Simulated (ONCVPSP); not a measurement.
# Pseudopotential generation for curium (Cm): ONCV, PBE, scalar-relativistic.

curium, optimised norm-conserving Vanderbilt (ONCV), made with ONCVPSP 4.0.1 (PBE, scalar-relativistic). Core [Xe] 4f14 5d10, reference 5f7 6s2 6p6 6d1 7s2. Waves: 6s+7s: rc 1.85 bohr, ncon 3, nbas 7, qcut 5.4 1/bohr, 2 projectors; 6p: rc 2.60 bohr, ncon 4, nbas 8, qcut 4.1 1/bohr, 2 projectors, debl 1.3 Ha; 6d: rc 2.95 bohr, ncon 4, nbas 9, qcut 3.8 1/bohr, 1 projector; 5f: rc 1.65 bohr, ncon 4, nbas 9, qcut 8.8 1/bohr, local. Local part: the f channel. Core correction: Teter function, fcfact 5.25, rcfact 1.75.

All-electron outer shells of the reference configuration (PBE, scalar-relativistic, ld1.x):

| shell | level (eV) | outermost node (bohr) | outermost maximum (bohr) |
| --- | --- | --- | --- |
| 5d | -121.04 | 0.40 | 0.73 |
| 6s | -56.05 | 0.72 | 1.23 |
| 6p | -25.95 | 0.82 | 1.49 |
| 5f | -6.80 | 0.40 | 0.91 |
| 7s | -4.53 | 1.60 | 3.23 |
| 6d | -2.01 | 0.98 | 2.25 |

(1) Estimate the cutoffs (Ha) at which the residual kinetic energy of the hardest occupied pseudo-wave falls to 1 and 0.1 mHa per electron.

(2) What does a ghost test show?

(3) Which valence shell sets the plane-wave cutoff?

Answers

(1) 36 Ha and 72 Ha.

(2) Ghosts flagged at negative energy: s at -734.1 eV; GHOST(+) flagged for p at 18.0 eV. A true bound ghost makes a file unfit for plane-wave use.

(3) 5f: 36 Ha for 1 mHa per electron, against 12 Ha for 6s.

Its largest configuration-test error is -47 meV (5f8 6s2 6p6 6d0 7s2). 1 of 4 tests not solved or not reliable.

The ONCVPSP run behind this took 6.5 s on one thread (processor not recorded).
